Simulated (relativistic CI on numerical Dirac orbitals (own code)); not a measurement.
# Lv55+: sensitivity of the levels to the model

Base calculation: Dirac-Coulomb-Breit CI, separate exchange-only KLI orbitals for each configuration, QED by a radiative potential, unscaled Slater integrals.

Configurations in the expansion (outside the closed core [Kr]): 4d10.4f14.5s, 4d10.4f14.5p, 4d10.4f14.5d, 4d10.4f13.5s2, 4d10.4f14.5f, 4d10.4f14.5g, 4d10.4f12.5s.5p2, 4d10.4f13.5s.5p, 4d10.4f13.5p2, 4d10.4f12.5s2.5p, 4d9.4f14.5s2, 4d10.4f12.5s.5d2, 4d10.4f13.5p.5d, 4d10.4f14.6s, 4d10.4f13.5s.5d, 4d10.4f12.5s2.5d. Levels of other configurations are missing.

Variants: (1) Breit term removed; (2) non-relativistic limit. Shifts of the energy above 4d10.4f14.5s 2S_1/2, in eV, for the lowest level and the first level of each name with at least 55 % of one term (blank where a level changes its place among those of its configuration and J or its character, or is not in the variant):

| Level | Base | Δ(1) | Δ(2) |
| --- | --- | --- | --- |
| 4d10.4f14.5s 2S_1/2 | 0.00 | 0.00 | 0.00 |
| 4d10.4f14.5p 2P°_1/2 | 122.87 | -2.37 | -29.53 |
| 4d10.4f13.5s2 2F°_7/2 | 431.28 | -2.84 | +543.82 |
| 4d10.4f13.5s2 2F°_5/2 | 477.21 | -1.72 | +497.89 |
| 4d10.4f14.5p 2P°_3/2 | 479.82 | +1.30 | -386.47 |
| 4d10.4f13.5s.5p 4G_5/2 | 586.71 | -4.03 | +469.35 |
| 4d10.4f14.5d 2D_3/2 | 664.01 | +1.86 | -401.96 |
| 4d10.4f14.5d 2D_5/2 | 722.68 | +2.62 | -460.63 |
| 4d10.4f13.5s.5p 4G_11/2 | 900.36 | -1.36 | +155.70 |
| 4d10.4f13.5s.5p 2D_3/2 | 902.76 | -1.59 | +155.42 |
| 4d10.4f13.5s.5p 4D_1/2 | 944.57 | -0.50 | +109.47 |
| 4d10.4f14.5f 2F°_5/2 | 944.98 | +3.23 | -464.36 |
| 4d10.4f13.5s.5p 4D_3/2 | 947.05 | -0.46 |  |
| 4d10.4f14.5f 2F°_7/2 | 961.85 | +3.66 | -481.23 |
| 4d10.4f13.5s.5p 2F_5/2 | 965.09 |  |  |
| 4d9.4f14.5s2 2D_5/2 | 1001.93 | -0.34 |  |
| 4d10.4f12.5s2.5p 2P°_1/2 | 1011.72 | -9.10 |  |
| 4d10.4f13.5p2 2H°_11/2 | 1031.78 | -3.55 | +126.55 |
| 4d10.4f13.5p2 2P°_3/2 | 1031.92 | -3.88 |  |
| 4d10.4f13.5p2 2D°_5/2 | 1033.38 | -3.81 |  |
| 4d10.4f13.5p2 2G°_9/2 | 1036.26 | -3.68 |  |
| 4d10.4f12.5s2.5p 2K°_13/2 | 1042.74 | -6.16 |  |

At this charge energies of transitions that change n are usually good to better than 1 %, and those within a shell (Δn = 0) to a few per cent.

Ionisation energy from the two ground configurations alone: base 2958.83 eV; Breit term removed 2963.08 eV.

LS names give the leading component of a level, which can be under half, so a name can repeat, a term be missing and a line seem to break the LS rules.

Run times: 3 timed runs behind this took 0.92 to 1.3 s of wall time each, on one thread (processor not recorded).
